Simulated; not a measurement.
Kinetic energies: the exact non-interacting value of the Kohn-Sham orbitals and orbital-free approximations, as 100 (|E| - |E exact|)/|E exact|, negative where the magnitude is too small. Species: Mn2+ [Ar] 3d5; No [Rn] 5f14 7s2; Bi3+ [Hg]; Mn [Ar] 3d5 4s2; Ca [Ar] 4s2. Method: non-relativistic Kohn-Sham, PBE, spin-polarised, spherical densities, point nucleus; computed with a radial shooting solver on a logarithmic mesh with Libxc functionals. Every spin shell is full or empty, so the densities are truly spherical. Functionals are evaluated on that one density, not self-consistently.

| functional | Mn2+ | No | Bi3+ | Mn | Ca |
|---|---|---|---|---|---|
| exact (hartree) | 1149.01 | 32788.6 | 20093.0 | 1149.84 | 676.672 |
| Thomas-Fermi | -6.62 | -4.26 | -4.55 | -6.63 | -6.94 |
| LC94 | -0.01 | +0.04 | +0.03 | -0.02 | +0.08 |
| APBEK | +0.09 | +0.06 | +0.05 | +0.09 | +0.20 |
| revAPBEK | +0.37 | +0.18 | +0.19 | +0.36 | +0.51 |
| Thakkar | -0.38 | -0.84 | -0.78 | -0.39 | -0.21 |
| Pearson | -1.33 | -0.76 | -0.82 | -1.33 | -1.41 |
| LKT | +25.50 | +14.53 | +15.70 | +25.44 | +27.92 |
| DePristo-Kress | -0.08 | -0.19 | -0.19 | -0.09 | +0.01 |
| Ernzerhof | -0.30 | -0.45 | -0.46 | -0.32 | -0.13 |

Time and hardware: 5 timed runs behind this took 0.22 to 0.51 s of wall time each (median 0.24 s), on one thread (processor not recorded).
